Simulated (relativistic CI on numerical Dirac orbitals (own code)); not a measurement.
## Ds CII: computed level list

Computed by Dirac-Coulomb-Breit CI, orbitals from a KLI potential per configuration, QED by a radiative potential, unscaled Slater integrals (own radial code, finite nucleus).

Configuration list (outside the closed core 1s2): 2s2 2p5, 2s 2p6, 2s2 2p4 3s, 2s2 2p4 3p, 2s2 2p4 3d, 2p6 3s, 2s 2p5 3s, 2p6 3p, 2p6 3d, 2s2 2p4 4s, 2s 2p5 3p, 2s2 2p4 4p, 2s2 2p3 3s2, 2s2 2p4 4d, 2s2 2p4 4f, 2s 2p5 3d, 2s2 2p3 3s 3p, 2s2 2p4 5s, 2s2 2p3 3s 3d, 2s2 2p4 5p, 2s2 2p3 3p2, 2s2 2p4 5d, 2s2 2p4 5f, 2s2 2p4 5g, 2s2 2p3 3p 3d, 2s2 2p3 3d2, 2s 2p4 3s2, 2s 2p5 4s, 2s 2p5 4p, 2s 2p4 3s 3p, 2s 2p5 4d, 2s 2p5 4f, 2s 2p4 3s 3d, 2s 2p4 3p2, 2s 2p4 3p 3d, 2s 2p5 5s. Levels of other configurations are missing.

The lowest level is 2s2 2p5 2P°_3/2, with 100 % of that term; Hund's rules for 2s2 2p5 give 2P° with J = 3/2, in agreement.

| No. | Configuration | Term | J | E (eV) | % | Next component (%) | jj configuration (%) |
| --- | --- | --- | --- | --- | --- | --- | --- |
| 1 | 2s2 2p5 | 2P° | 3/2 | 0.0 | 100 |  | 2p3/2^3 (100) |
| 2 | 2s2 2p5 | 2P° | 1/2 | 9964.3 | 100 |  | 2p1/2 2p3/2^4 (100) |
| 3 | 2s 2p6 | 2S | 1/2 | 10851.8 | 100 |  | 2s (100) |
| 4 | 2s2 2p4 3s | 4P | 5/2 | 17936.7 | 67 | 33 2D | 2p3/2^2 3s (100) |
| 5 | 2s2 2p4 3s | 2P | 3/2 | 17957.7 | 56 | 33 2D | 2p3/2^2 3s (100) |
| 6 | 2s2 2p4 3s | 2S | 1/2 | 18060.4 | 66 | 22 4P | 2p3/2^2 3s (100) |
| 7 | 2s2 2p4 3p | 2D° | 5/2 | 18190.9 | 37 | 26 4D° | 2p3/2^2 3p1/2 (100) |
| 8 | 2s2 2p4 3p | 4P° | 3/2 | 18194.0 | 30 | 26 2P° | 2p3/2^2 3p1/2 (100) |
| 9 | 2s2 2p4 3p | 2P° | 1/2 | 18307.3 | 74 | 19 4D° | 2p3/2^2 3p1/2 (100) |
| 10 | 2s2 2p4 3p | 4D° | 7/2 | 21050.7 | 67 | 33 2F° | 2p3/2^2 3p3/2 (100) |
| 11 | 2s2 2p4 3p | 2D° | 5/2 | 21052.4 | 52 | 39 4P° | 2p3/2^2 3p3/2 (100) |
| 12 | 2s2 2p4 3p | 2P° | 1/2 | 21054.6 | 52 | 37 2S° | 2p3/2^2 3p3/2 (100) |
| 13 | 2s2 2p4 3p | 2P° | 3/2 | 21142.9 | 49 | 28 2D° | 2p3/2^2 3p3/2 (100) |
| 14 | 2s2 2p4 3p | 2P° | 3/2 | 21192.1 | 72 | 11 4D° | 2p3/2^2 3p3/2 (100) |
| 15 | 2s2 2p4 3d | 2F | 7/2 | 21287.7 | 39 | 30 2G | 2p3/2^2 3d3/2 (100) |
| 16 | 2s2 2p4 3d | 4D | 5/2 | 21293.2 | 30 | 30 2F | 2p3/2^2 3d3/2 (100) |
| 17 | 2s2 2p4 3d | 4D | 3/2 | 21295.5 | 31 | 31 2D | 2p3/2^2 3d3/2 (100) |
| 18 | 2s2 2p4 3d | 4P | 1/2 | 21301.9 | 54 | 23 2P | 2p3/2^2 3d3/2 (100) |
| 19 | 2s2 2p4 3d | 2D | 3/2 | 21410.1 | 70 | 17 4F | 2p3/2^2 3d3/2 (100) |
| 20 | 2s2 2p4 3d | 4F | 9/2 | 21832.3 | 67 | 33 2G | 2p3/2^2 3d5/2 (100) |
| 21 | 2s2 2p4 3d | 2F | 7/2 | 21833.8 | 50 | 40 4D | 2p3/2^2 3d5/2 (100) |
| 22 | 2s2 2p4 3d | 2P | 1/2 | 21858.9 | 65 | 21 2S | 2p3/2^2 3d5/2 (100) |
| 23 | 2s2 2p4 3d | 2D | 5/2 | 21895.5 | 53 | 20 4P | 2p3/2^2 3d5/2 (100) |
| 24 | 2s2 2p4 3d | 2P | 3/2 | 21896.8 | 47 | 33 2D | 2p3/2^2 3d5/2 (100) |
| 25 | 2s2 2p4 3d | 2D | 5/2 | 21971.1 | 70 | 9 4D | 2p3/2^2 3d5/2 (100) |
| 26 | 2s2 2p4 4s | 4P | 5/2 | 27249.3 | 67 | 33 2D | 2p3/2^2 4s (100) |
| 27 | 2s2 2p4 4s | 2P | 3/2 | 27256.0 | 56 | 33 2D | 2p3/2^2 4s (100) |
| 28 | 2s2 2p4 4p | 2D° | 5/2 | 27350.4 | 37 | 26 4D° | 2p3/2^2 4p1/2 (100) |
| 29 | 2s2 2p4 4p | 4P° | 3/2 | 27351.8 | 30 | 26 2P° | 2p3/2^2 4p1/2 (100) |
| 30 | 2s2 2p4 4s | 2S | 1/2 | 27368.7 | 66 | 22 4P | 2p3/2^2 4s (100) |
| 31 | 2s2 2p4 4p | 2P° | 1/2 | 27467.6 | 74 | 19 4D° | 2p3/2^2 4p1/2 (100) |
| 32 | 2s2 2p4 3s | 4P | 3/2 | 27953.7 | 88 | 9 2P | 2p1/2 2p3/2^3 3s (100) |
| 33 | 2s2 2p4 3s | 2D | 5/2 | 27964.3 | 67 | 33 4P | 2p1/2 2p3/2^3 3s (100) |
| 34 | 2s2 2p4 3s | 2P | 1/2 | 27970.6 | 67 | 33 4P | 2p1/2 2p3/2^3 3s (100) |
| 35 | 2s2 2p4 3s | 2D | 3/2 | 27980.0 | 65 | 35 2P | 2p1/2 2p3/2^3 3s (100) |
| 36 | 2s2 2p4 3p | 4P° | 1/2 | 28190.0 | 50 | 28 4D° | 2p1/2 2p3/2^3 3p1/2 (100) |
| 37 | 2s2 2p4 3p | 4D° | 3/2 | 28192.6 | 52 | 24 2D° | 2p1/2 2p3/2^3 3p1/2 (100) |
| 38 | 2s2 2p4 3p | 2F° | 5/2 | 28197.8 | 52 | 30 2D° | 2p1/2 2p3/2^3 3p1/2 (100) |
| 39 | 2s2 2p4 3p | 2P° | 3/2 | 28305.9 | 43 | 23 2D° | 2p1/2 2p3/2^3 3p1/2 (97) |
| 40 | 2s2 2p4 4p | 2D° | 5/2 | 28519.4 | 51 | 39 4P° | 2p3/2^2 4p3/2 (99) |
| 41 | 2s2 2p4 4p | 4D° | 7/2 | 28520.2 | 67 | 33 2F° | 2p3/2^2 4p3/2 (100) |
| 42 | 2s2 2p4 4p | 2P° | 1/2 | 28520.3 | 51 | 37 2S° | 2p3/2^2 4p3/2 (99) |
| 43 | 2s2 2p4 4p | 2P° | 3/2 | 28556.8 | 51 | 24 2D° | 2p3/2^2 4p3/2 (97) |
| 44 | 2s2 2p4 4d | 2F | 7/2 | 28609.4 | 39 | 30 2G | 2p3/2^2 4d3/2 (100) |
| 45 | 2s2 2p4 4d | 2F | 5/2 | 28611.4 | 30 | 29 4D | 2p3/2^2 4d3/2 (100) |

Energies count from the lowest computed level; ° marks odd parity. Filled j subshells are mostly left out of the jj labels.

The mean weight of the leading LS term, summed over parents, in these 45 levels is 58 %, and that of the leading jj configuration (from the same eigenvectors) 100 %, so jj coupling describes them better and the LS labels are nominal.

At this charge energies of transitions that change n are usually good to better than 1 %, and those within a shell (Δn = 0) to a few per cent.

LS names give the leading component of a level, which can be under half, so a name can repeat, a term be missing and a line seem to break the LS rules.

Timing: the calculation behind this took 2.4 s (wall time) on one thread (processor not recorded).
